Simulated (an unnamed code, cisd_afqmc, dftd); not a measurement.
Species: C$_{4}$H$_{9}$N, charge 0, singlet. C4H9N (SMILES C1C(N)CC1).
B3LYP-D3(BJ)/def2-TZVP minimum from the unnamed code:
```
C
H 1 1.0993
N 1 1.4551 2 113.56
H 3 1.0149 1 110.51 2 -58.97
H 3 1.0149 4 106.76 1 -120.23
C 1 1.5449 2 109.58 3 132.19
H 6 1.0901 1 117.93 2 -29.91
H 6 1.0907 7 109.38 1 126.45
C 1 1.5449 2 109.58 3 -132.19
H 9 1.0901 1 117.93 2 29.91
H 9 1.0907 10 109.38 1 -126.45
C 9 1.5490 10 118.20 11 -129.09
H 12 1.0889 9 117.43 10 99.85
H 12 1.0904 13 108.60 9 128.33
```

Quantity: enthalpy of formation at 298 K (by atomisation, with harmonic B3LYP-D3(BJ) thermal terms and the atoms' measured values of the G2/97 table; no spin-orbit terms), in kcal/mol. Open shells are spin-unrestricted; no spin-orbit coupling. Correlated methods leave the cores frozen. No relativity. The Monte Carlo rows (phaseless AFQMC, CISD trial, step 0.005/hartree) carry one-sigma bars that omit the constraint's bias. Outlying blocks are dropped, and bars are widened where a walk drifts. Over all cases where full CI ran beside it in this data, AFQMC minus full CI had a median of +0.1 mEh and passed +0.4 mEh in a tenth of the cases. CBS(X,Y): correlation extrapolated as X^-3, Hartree-Fock from the larger set. A bracket is a step between two methods taken in the basis named. Double hybrids freeze cores in their MP2 part. Where a partner has so few electrons that a lower coupled-cluster level is exact, that level stands in.

Measured: 9.8 kcal/mol, 41.2 kJ/mol (CRC Handbook, as tabulated in the package chemicals); atomic spin-orbit terms, which the calculations lack, would raise the computed values.

| level | program | enthalpy of formation at 298 K (kcal/mol) | error against that value |
|---|---|---|---|
| PBE-D4/def2-TZVPD | unnamed code + dftd4 | -19.5 | -29.3 |
| PBE/def2-TZVPD | unnamed code | -13.5 | -23.3 |
| PBE0-D3(BJ)/def2-TZVPD | unnamed code + dftd3 | -0.1 | -9.9 |
| PBE0-D4/def2-TZVPD | unnamed code + dftd4 | 0.4 | -9.4 |
| CAM-B3LYP/def2-TZVPD | unnamed code | 10.5 | 0.7 |
| B2PLYP-D4/def2-TZVPD | unnamed code + dftd4 | 25.2 | 15.4 |
| CCSD(T)/cc-pVDZ | unnamed code | 110.1 | 100.3 |
| AFQMC/CISD/cc-pVTZ | cisd_afqmc | 44.8 ± 0.6 | 35.0 |
| CCSD(T)/CBS(cc-pVTZ,cc-pVQZ) + [AFQMC/CISD - CCSD(T)]/cc-pVTZ | unnamed code + cisd_afqmc | 13.7 ± 0.6 | 3.9 |
